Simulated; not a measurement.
Reactions of C$_{4}$H$_{4}$Se, SMILES `C=CC#C[SeH]`.

Gas-phase electronic energies from the program, PBE0-D4/def2-TZVP geometries. CBS: MP2 limit from def2 TZ/QZ plus the TZ coupled-cluster correction, frozen cores. This one scheme is used for every species. DFT in def2-TZVPP. B3LYP here is the variant with VWN-RPA as its local correlation; programs differ in this. For Ge, Se outer-core shells are correlated without core-valence functions, which leaves a few kJ/mol of doubt a bond. Scalar relativity is left out up to krypton. Each species was taken in one conformer, which may not be the lowest.

| reaction | B3LYP-D4 (kJ/mol) | HF/CBS(def2) (kJ/mol) | CCSD/CBS(def2) (kJ/mol) |
| --- | --- | --- | --- |
| `C=CC#C[SeH]` + `F[SiH]1CO1` → `F[Si]1([SeH])CO1` + `C#CC=C` | -99 | -102 | -107 |
| `C=CC#C[SeH]` + `[SiH3]S` → `C=CS[SiH3]` + `C#C[SeH]` | 44 | 46 | 38 |
| `C=CC#C[SeH]` + H–F → `FC#C[SeH]` + `C=C` | 139 | 124 | 145 |
| `C=CC#C[SeH]` + `C1CO1` → `[SeH]C1CO1` + `C#CC=C` | 9 | 9 | 4 |
| `C=CC#C[SeH]` + `[SiH3]CS` → `SC[SiH2][SeH]` + `C#CC=C` | -94 | -100 | -105 |
| `C=CC#C[SeH]` + `C#CC` → `C#CC[SeH]` + `C#CC=C` | 21 | 16 | 14 |
| `C=CC#C[SeH]` + `O=[CH][GeH3]` → `O=[CH][GeH2][SeH]` + `C#CC=C` | -98 | -108 | -105 |
| `C=CC#C[SeH]` + `CCCl` → `C=CC(C)Cl` + `C#C[SeH]` | 31 | 26 | 19 |

Question: Give the CCSD(T)/CBS values in the same order. (Estimate.)

Answer: The calculation gave: -106, 37, 149, 4, -104, 15, -103, 19 kJ/mol.

Largest T1 diagnostic: 0.014, for `O=[CH][GeH3]`.

Wall-clock times of runs on species here (2 to 12 atoms): PBE0-D4/def2-TZVPP single point (20 runs), 0.15 to 4.3 s each; B3LYP-D4/def2-TZVPP single point (20 runs), 0.25 to 7 s each; CCSD(T)/def2-TZVPP single point (20 runs), 0.25 s to 3.1 min each; PBE0-D4/def2-TZVP vibrational analysis (17 runs), 1.2 s to 3.6 min each. They ran on 2 to 4 threads of various AMD EPYC, Arm Neoverse and Intel Xeon processors (where recorded). Some hosts were shared with other jobs. The program was a development build.
